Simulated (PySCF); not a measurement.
PySCF input file for Al(OH)(OMe)(SeH) (CH₅AlO₂Se), SMILES C[O][Al]([OH])[SeH], M06-2X/def2-TZVP. Geometry optimised at r2SCAN-D4/def2-SVP. Other conformers were not sampled.

```python
import numpy as np
from pyscf import gto, scf, dft, lo
from pyscf.data import radii
from pyscf.prop.polarizability import rks as pol

mol = gto.M(
    atom='''
    Al    0.53152636   -0.42929821    0.04591147
    O     2.00698405   -0.48373779    0.88671154
    H     2.67979535   -1.16781785    0.85597977
    O    -0.04350294   -1.59468337   -1.02544376
    C     0.18401446   -2.81518305   -1.65392064
    H     0.19844983   -2.69153999   -2.75201294
    H     1.14527621   -3.27861504   -1.35736570
    H    -0.62052893   -3.53335380   -1.41273397
    Se   -0.80350527    1.40639352    0.40481922
    H     0.19440823    1.95329153    1.33881160
    ''',
    basis='def2-TZVP',
    charge=0,
    spin=0,
    max_memory=1600,
    verbose=4,
)
mf = dft.RKS(mol, xc='m06-2x').density_fit(auxbasis='def2-universal-jkfit')
mf.grids.level = 4
mf.conv_tol = 1e-10
mf.max_cycle = 100
mf.kernel()
mf.analyze()

dm = mf.make_rdm1()
dma, dmb = (dm[0], dm[1]) if dm.ndim == 3 else (dm / 2, dm / 2)
S, Zs, sl = mol.intor('int1e_ovlp'), mol.atom_charges(), mol.aoslice_by_atom()[:, 2:]
def atom_sum(d, blocks=sl):
    return np.array([d[p0:p1].sum() for p0, p1 in blocks])
pop = {'Mulliken': (atom_sum(np.diag(dma @ S)), atom_sum(np.diag(dmb @ S)))}
for name, c in (('lowdin', lo.orth_ao(mol, 'lowdin', pre_orth_ao=None)), ('meta_lowdin', lo.orth_ao(mol, 'meta_lowdin'))):
    c = S @ c
    pop[name] = (atom_sum(np.diag(c.T @ dma @ c)), atom_sum(np.diag(c.T @ dmb @ c)))
orbo = mf.mo_coeff[:, mf.mo_occ > 0]
c = S @ lo.vec_lowdin(lo.iao.iao(mol, orbo), S)
ref = lo.iao.reference_mol(mol).aoslice_by_atom()[:, 2:]
pop['IAO'] = (atom_sum(np.diag(c.T @ dma @ c), ref), atom_sum(np.diag(c.T @ dmb @ c), ref))
for name, (a, b) in pop.items():
    print(name, 'charges', (Zs - a - b).round(4), 'spin', (a - b).round(4))
PS, RS = (dma + dmb) @ S, (dma - dmb) @ S
mayer = np.array([[(PS[a:b, c:d] * PS[c:d, a:b].T + RS[a:b, c:d] * RS[c:d, a:b].T).sum() for c, d in sl] for a, b in sl])
c = S @ lo.orth_ao(mol, 'lowdin', pre_orth_ao=None)
wa, wb = c.T @ dma @ c, c.T @ dmb @ c
wiberg = np.array([[2 * (wa[a:b, e:f]**2 + wb[a:b, e:f]**2).sum() for e, f in sl] for a, b in sl])
for i in range(mol.natm):
    for j in range(i):
        if max(mayer[i, j], wiberg[i, j]) > 0.1:
            print(f'bond order {mol.atom_symbol(j)}{j + 1}-{mol.atom_symbol(i)}{i + 1}: Mayer {mayer[i, j]:.3f}, Wiberg (Lowdin) {wiberg[i, j]:.3f}')
# multipoles about the centre of nuclear charge
Zn = np.array([gto.charge(mol.atom_pure_symbol(i)) for i in range(mol.natm)])
O = Zn @ mol.atom_coords() / Zn.sum()
R = mol.atom_coords() - O
with mol.with_common_orig(O):
    r, rr = mol.intor('int1e_r'), mol.intor('int1e_rr').reshape(3, 3, mol.nao, mol.nao)
dip = (Zs @ R - np.einsum('xij,ij->x', r, dma + dmb)) * 2.541746473
q2 = np.einsum('a,ax,ay->xy', Zs, R, R) - np.einsum('xyij,ij->xy', rr, dma + dmb)
quad = (1.5 * q2 - 0.5 * np.trace(q2) * np.eye(3)) * 1.3450342
print('dipole / D', dip.round(4), 'traceless quadrupole (Buckingham) / D A', quad.round(4))
# charges fitted to the electrostatic potential on shells of 1.4 to 2.0 van der Waals radii
rv = radii.VDW[Zn]
leb = dft.LebedevGrid.MakeAngularGrid(50)[:, :3]
pts = np.vstack([p for s in (1.4, 1.6, 1.8, 2.0) for i in range(mol.natm) for p in [mol.atom_coord(i) + s * rv[i] * leb]
                 for p in [p[(np.linalg.norm(p[:, None] - mol.atom_coords(), axis=2) >= s * rv - 1e-6).all(1)]]])
A = 1 / np.linalg.norm(pts[:, None] - mol.atom_coords(), axis=2)
V = A @ Zs - np.hstack([np.einsum('gij,ij->g', mol.intor('int1e_grids', grids=p), dma + dmb) for p in np.array_split(pts, 40)])
n = mol.natm
esp = np.linalg.solve(np.block([[A.T @ A, np.ones((n, 1))], [np.ones((1, n)), np.zeros((1, 1))]]), np.r_[A.T @ V, mol.charge])[:n]
print('ESP charges', esp.round(4))
p = pol.Polarizability(mf)
p.max_cycle_cphf = 60
try:
    alpha = p.polarizability()
except RuntimeError as err:
    print('polarisability failed:', err)
```

Output:

```
PySCF version 2.14.0

[INPUT] verbose = 4
[INPUT] num. atoms = 10
[INPUT] num. electrons = 74
[INPUT] charge = 0
[INPUT] spin (= nelec alpha-beta = 2S) = 0
[INPUT] symmetry False subgroup None
[INPUT] Mole.unit = angstrom
[INPUT] Symbol           X                Y                Z      unit          X                Y                Z       unit  Magmom
[INPUT]  1 Al     0.531526360000  -0.429298210000   0.045911470000 AA    1.004439248387  -0.811256042666   0.086760104276 Bohr   0.0
[INPUT]  2 O      2.006984050000  -0.483737790000   0.886711540000 AA    3.792650190870  -0.914131939202   1.675641962091 Bohr   0.0
[INPUT]  3 H      2.679795350000  -1.167817850000   0.855979770000 AA    5.064079281383  -2.206855899878   1.617567333468 Bohr   0.0
[INPUT]  4 O     -0.043502940000  -1.594683370000  -1.025443760000 AA   -0.082208642213  -3.013514824698  -1.937807862544 Bohr   0.0
[INPUT]  5 C      0.184014460000  -2.815183050000  -1.653920640000 AA    0.347736932360  -5.319924955018  -3.125457041365 Bohr   0.0
[INPUT]  6 H      0.198449830000  -2.691539990000  -2.752012940000 AA    0.375015828166  -5.086273434415  -5.200550747859 Bohr   0.0
[INPUT]  7 H      1.145276210000  -3.278615040000  -1.357365700000 AA    2.164258373880  -6.195684493480  -2.565049423879 Bohr   0.0
[INPUT]  8 H     -0.620528930000  -3.533353800000  -1.412733970000 AA   -1.172629730069  -6.677070983191  -2.669680290170 Bohr   0.0
[INPUT]  9 Se    -0.803505270000   1.406393520000   0.404819220000 AA   -1.518404899945   2.657698576163   0.764997455760 Bohr   0.0
[INPUT] 10 H      0.194408230000   1.953291530000   1.338811600000 AA    0.367378311061   3.691186033133   2.529987256391 Bohr   0.0

nuclear repulsion = 390.263376699522
number of shells = 82
number of NR pGTOs = 344
number of NR cGTOs = 208
basis = def2-TZVP
ecp = {}


[settings echo left out]
init E= -2835.10012904981
  HOMO = -0.305904493197886  LUMO = -0.0777912553955034  gap/eV = 6.20728
cycle= 1 E= -2835.56023521536  delta_E= -0.46  |g|= 0.914  |ddm|= 2.51
  HOMO = -0.236970757609764  LUMO = 0.0224886527843595  gap/eV = 7.06025
cycle= 2 E= -2835.46923131092  delta_E= 0.091  |g|=  1.2  |ddm|= 1.04
  HOMO = -0.297764790554098  LUMO = 0.00280122504176773  gap/eV = 8.17882
cycle= 3 E= -2835.71430661617  delta_E= -0.245  |g|= 0.0606  |ddm|= 0.589
  HOMO = -0.304469144282933  LUMO = 0.00368195021002012  gap/eV = 8.38522
cycle= 4 E= -2835.71502255518  delta_E= -0.000716  |g|= 0.0193  |ddm|= 0.0576
  HOMO = -0.302543850298036  LUMO = 0.0032915735242158  gap/eV = 8.32221
cycle= 5 E= -2835.71510857451  delta_E= -8.6e-05  |g|= 0.00978  |ddm|= 0.0202
  HOMO = -0.302538222977162  LUMO = 0.00334708329054986  gap/eV = 8.32356
cycle= 6 E= -2835.71512537386  delta_E= -1.68e-05  |g|= 0.00244  |ddm|= 0.006
  HOMO = -0.302573965944823  LUMO = 0.00338148846747587  gap/eV = 8.32547
cycle= 7 E= -2835.71512662686  delta_E= -1.25e-06  |g|= 0.000902  |ddm|= 0.00232
  HOMO = -0.302522852984055  LUMO = 0.00336463281730304  gap/eV = 8.32362
cycle= 8 E= -2835.7151268403  delta_E= -2.13e-07  |g|= 0.000198  |ddm|= 0.000834
  HOMO = -0.302537375508443  LUMO = 0.00336250481435161  gap/eV = 8.32396
cycle= 9 E= -2835.71512685179  delta_E= -1.15e-08  |g|= 5.44e-05  |ddm|= 0.000268
  HOMO = -0.302528362826131  LUMO = 0.00336355669585925  gap/eV = 8.32374
cycle= 10 E= -2835.71512685266  delta_E= -8.67e-10  |g|= 8.37e-06  |ddm|= 6.95e-05
  HOMO = -0.302529298856406  LUMO = 0.00336383293515964  gap/eV = 8.32378
cycle= 11 E= -2835.71512685269  delta_E= -2.91e-11  |g|= 3.44e-06  |ddm|= 1.43e-05
  HOMO = -0.302529067448063  LUMO = 0.0033633316715686  gap/eV = 8.32376
Extra cycle  E= -2835.71512685269  delta_E= -1.36e-12  |g|= 3.46e-06  |ddm|= 5.47e-06
converged SCF energy = -2835.71512685269
**** SCF Summaries ****
Total Energy =                       -2835.715126852688627
Nuclear Repulsion Energy =             390.263376699521643
One-electron Energy =                -4722.227793556436154
Two-electron Energy =                 1496.249290004225713
Two-electron Coulomb Energy =         1626.678541551769968
DFT Exchange-Correlation Energy =     -130.429251547544339
HOMO-LUMO gap [eV] =                     8.323756153028203
**** MO energy ****
MO #1   energy= -456.311919253198  occ= 2
MO #2   energy= -58.8802819766044  occ= 2
MO #3   energy= -56.8620799895765  occ= 2
MO #4   energy= -52.9356463351422  occ= 2
MO #5   energy= -52.9348550282306  occ= 2
MO #6   energy= -52.9341106542166  occ= 2
MO #7   energy= -19.6163028212613  occ= 2
MO #8   energy= -19.6157375762945  occ= 2
MO #9   energy= -10.5895242315136  occ= 2
MO #10  energy= -8.11641868556657  occ= 2
MO #11  energy= -6.05461595781624  occ= 2
MO #12  energy= -6.05128976185587  occ= 2
MO #13  energy= -6.04805649589124  occ= 2
MO #14  energy= -4.39218354173116  occ= 2
MO #15  energy= -2.89880007644882  occ= 2
MO #16  energy= -2.89519967206518  occ= 2
MO #17  energy= -2.8949475568036   occ= 2
MO #18  energy= -2.32555880617712  occ= 2
[...]
pop of  0 Al 4f-2         0.00124
pop of  0 Al 4f-1         0.00084
pop of  0 Al 4f+0         0.00036
pop of  0 Al 4f+1         0.00097
pop of  0 Al 4f+2         0.00123
pop of  0 Al 4f+3         0.00092
pop of  1 O 1s            1.99998
pop of  1 O 2s            1.62079
pop of  1 O 3s            0.00256
pop of  1 O 4s            0.00060
pop of  1 O 5s            0.00008
pop of  1 O 2px           1.60340
pop of  1 O 2py           1.69227
pop of  1 O 2pz           1.84990
pop of  1 O 3px           0.00439
pop of  1 O 3py           0.00461
pop of  1 O 3pz           0.00632
pop of  1 O 4px           0.00122
pop of  1 O 4py           0.00047
pop of  1 O 4pz           0.00078
pop of  1 O 3dxy          0.00255
pop of  1 O 3dyz          0.00131
pop of  1 O 3dz^2         0.00183
pop of  1 O 3dxz          0.00158
pop of  1 O 3dx2-y2       0.00130
pop of  1 O 4dxy          0.00012
pop of  1 O 4dyz          0.00013
pop of  1 O 4dz^2         0.00017
pop of  1 O 4dxz          0.00026
pop of  1 O 4dx2-y2       0.00019
pop of  1 O 4f-3          0.00027
pop of  1 O 4f-2          0.00010
pop of  1 O 4f-1          0.00010
pop of  1 O 4f+0          0.00009
pop of  1 O 4f+1          0.00021
pop of  1 O 4f+2          0.00010
pop of  1 O 4f+3          0.00031
pop of  2 H 1s            0.63218
pop of  2 H 2s            0.00584
pop of  2 H 3s            0.00562
pop of  2 H 2px           0.00099
pop of  2 H 2py           0.00122
pop of  2 H 2pz           0.00156
pop of  3 O 1s            1.99998
pop of  3 O 2s            1.57297
pop of  3 O 3s            0.00247
pop of  3 O 4s            0.00044
pop of  3 O 5s            0.00007
pop of  3 O 2px           1.83723
pop of  3 O 2py           1.48960
pop of  3 O 2pz           1.72093
pop of  3 O 3px           0.00653
pop of  3 O 3py           0.00339
pop of  3 O 3pz           0.00568
pop of  3 O 4px           0.00092
pop of  3 O 4py           0.00075
pop of  3 O 4pz           0.00106
pop of  3 O 3dxy          0.00107
pop of  3 O 3dyz          0.00135
pop of  3 O 3dz^2         0.00082
pop of  3 O 3dxz          0.00093
pop of  3 O 3dx2-y2       0.00110
pop of  3 O 4dxy          0.00014
pop of  3 O 4dyz          0.00016
pop of  3 O 4dz^2         0.00017
pop of  3 O 4dxz          0.00015
pop of  3 O 4dx2-y2       0.00008
pop of  3 O 4f-3          0.00016
pop of  3 O 4f-2          0.00023
pop of  3 O 4f-1          0.00031
pop of  3 O 4f+0          0.00014
pop of  3 O 4f+1          0.00001
pop of  3 O 4f+2          0.00034
pop of  3 O 4f+3          0.00016
pop of  4 C 1s            1.99995
pop of  4 C 2s            1.00316
pop of  4 C 3s            0.00275
pop of  4 C 4s            0.00121
pop of  4 C 5s            0.00011
pop of  4 C 2px           1.11994
pop of  4 C 2py           0.86543
pop of  4 C 2pz           1.06475
pop of  4 C 3px           0.00340
pop of  4 C 3py           0.00494
pop of  4 C 3pz           0.00304
pop of  4 C 4px           0.00030
pop of  4 C 4py           0.00053
pop of  4 C 4pz           0.00036
pop of  4 C 3dxy          0.00294
pop of  4 C 3dyz          0.00227
pop of  4 C 3dz^2         0.00269
pop of  4 C 3dxz          0.00121
pop of  4 C 3dx2-y2       0.00192
pop of  4 C 4dxy          0.00013
pop of  4 C 4dyz          0.00004
pop of  4 C 4dz^2         0.00012
pop of  4 C 4dxz          0.00012
pop of  4 C 4dx2-y2       0.00006
pop of  4 C 4f-3          0.00058
pop of  4 C 4f-2          0.00001
pop of  4 C 4f-1          0.00020
pop of  4 C 4f+0          0.00086
pop of  4 C 4f+1          0.00002
pop of  4 C 4f+2          0.00005
pop of  4 C 4f+3          0.00021
pop of  5 H 1s            0.88421
pop of  5 H 2s            0.00440
pop of  5 H 3s            0.00258
pop of  5 H 2px           0.00008
pop of  5 H 2py           0.00016
pop of  5 H 2pz           0.00086
pop of  6 H 1s            0.90344
pop of  6 H 2s            0.00386
pop of  6 H 3s            0.00240
pop of  6 H 2px           0.00073
pop of  6 H 2py           0.00026
pop of  6 H 2pz           0.00018
pop of  7 H 1s            0.88403
pop of  7 H 2s            0.00441
pop of  7 H 3s            0.00258
pop of  7 H 2px           0.00058
pop of  7 H 2py           0.00037
pop of  7 H 2pz           0.00014
pop of  8 Se 1s           1.99997
pop of  8 Se 2s           1.99957
pop of  8 Se 3s           1.99840
pop of  8 Se 4s           1.70252
pop of  8 Se 5s           0.00191
pop of  8 Se 6s           0.00254
pop of  8 Se 2px          1.99998
pop of  8 Se 2py          1.99998
pop of  8 Se 2pz          1.99999
pop of  8 Se 3px          1.99987
pop of  8 Se 3py          1.99987
pop of  8 Se 3pz          1.99987
pop of  8 Se 4px          1.51516
pop of  8 Se 4py          1.46303
pop of  8 Se 4pz          1.54443
pop of  8 Se 5px          0.00233
pop of  8 Se 5py          0.00517
pop of  8 Se 5pz          0.00450
pop of  8 Se 6px          0.00075
pop of  8 Se 6py          0.00067
pop of  8 Se 6pz          0.00050
pop of  8 Se 3dxy         1.99995
pop of  8 Se 3dyz         1.99996
pop of  8 Se 3dz^2        1.99997
pop of  8 Se 3dxz         1.99995
pop of  8 Se 3dx2-y2      1.99996
pop of  8 Se 4dxy         0.00743
pop of  8 Se 4dyz         0.00198
pop of  8 Se 4dz^2        0.00284
pop of  8 Se 4dxz         0.00749
pop of  8 Se 4dx2-y2      0.00499
pop of  8 Se 5dxy         0.00060
pop of  8 Se 5dyz         0.00048
pop of  8 Se 5dz^2        0.00026
pop of  8 Se 5dxz         0.00034
pop of  8 Se 5dx2-y2      0.00048
pop of  8 Se 6dxy         0.00005
pop of  8 Se 6dyz         0.00006
pop of  8 Se 6dz^2        0.00004
pop of  8 Se 6dxz         0.00004
pop of  8 Se 6dx2-y2      0.00003
pop of  8 Se 4f-3         0.00008
pop of  8 Se 4f-2         0.00054
pop of  8 Se 4f-1         0.00046
pop of  8 Se 4f+0         0.00019
pop of  8 Se 4f+1         0.00019
pop of  8 Se 4f+2         0.00032
pop of  8 Se 4f+3         0.00034
pop of  9 H 1s            0.90646
pop of  9 H 2s            0.00544
pop of  9 H 3s            0.00079
pop of  9 H 2px           0.00195
pop of  9 H 2py           0.00093
pop of  9 H 2pz           0.00191
 [note: PySCF takes these on meta-Lowdin orbitals]
 ** Mulliken atomic charges  **
charge of    0Al =      1.06082
charge of    1O =     -0.79798
charge of    2H =      0.35259
charge of    3O =     -0.64933
charge of    4C =     -0.08331
charge of    5H =      0.10771
charge of    6H =      0.08914
charge of    7H =      0.10788
charge of    8Se =     -0.27003
charge of    9H =      0.08252
Dipole moment(X, Y, Z, Debye):  1.59531, -2.21077, -0.44032
Mulliken charges [ 0.6059 -0.5698  0.3289 -0.3308 -0.2266  0.1312  0.113   0.1313 -0.3338
  0.1506] spin [0. 0. 0. 0. 0. 0. 0. 0. 0. 0.]
lowdin charges [-0.353  -0.1313  0.1829  0.0859 -0.3676  0.1078  0.1015  0.1079  0.1888
  0.077 ] spin [0. 0. 0. 0. 0. 0. 0. 0. 0. 0.]
meta_lowdin charges [ 1.0608 -0.798   0.3526 -0.6493 -0.0833  0.1077  0.0891  0.1079 -0.27
  0.0825] spin [0. 0. 0. 0. 0. 0. 0. 0. 0. 0.]
IAO charges [ 1.1629 -0.8492  0.369  -0.6872 -0.1646  0.1352  0.1143  0.1354 -0.2864
  0.0705] spin [0. 0. 0. 0. 0. 0. 0. 0. 0. 0.]
bond order Al1-O2: Mayer 1.174, Wiberg (Lowdin) 1.693
bond order Al1-H3: Mayer 0.027, Wiberg (Lowdin) 0.108
bond order O2-H3: Mayer 0.878, Wiberg (Lowdin) 1.023
bond order Al1-O4: Mayer 1.208, Wiberg (Lowdin) 1.586
bond order Al1-C5: Mayer 0.036, Wiberg (Lowdin) 0.187
bond order O4-C5: Mayer 0.929, Wiberg (Lowdin) 1.563
bond order C5-H6: Mayer 0.972, Wiberg (Lowdin) 0.941
bond order C5-H7: Mayer 0.972, Wiberg (Lowdin) 0.938
bond order C5-H8: Mayer 0.972, Wiberg (Lowdin) 0.941
bond order Al1-Se9: Mayer 1.208, Wiberg (Lowdin) 1.765
bond order Al1-H10: Mayer 0.016, Wiberg (Lowdin) 0.128
bond order Se9-H10: Mayer 0.941, Wiberg (Lowdin) 0.963
dipole / D [ 1.5953 -2.2108 -0.4403] traceless quadrupole (Buckingham) / D A [[-1.3302 -4.0179 -1.4706]
 [-4.0179  4.0174  2.0861]
 [-1.4706  2.0861 -2.6872]]
ESP charges [ 0.8085 -0.82    0.455  -0.3397 -0.1965  0.0997  0.087   0.1005 -0.3609
  0.1664]
Isotropic polarizability 67.5799534241
Polarizability anisotropy 14.0993901361
 [note: PySCF takes this from the diagonal elements only, so it depends on the axes; the off-diagonal elements (xy -7.68, xz 0.99, yz 9.12 bohr^3) make the rotation-invariant anisotropy much larger]
```

The calculation finished and met its thresholds.
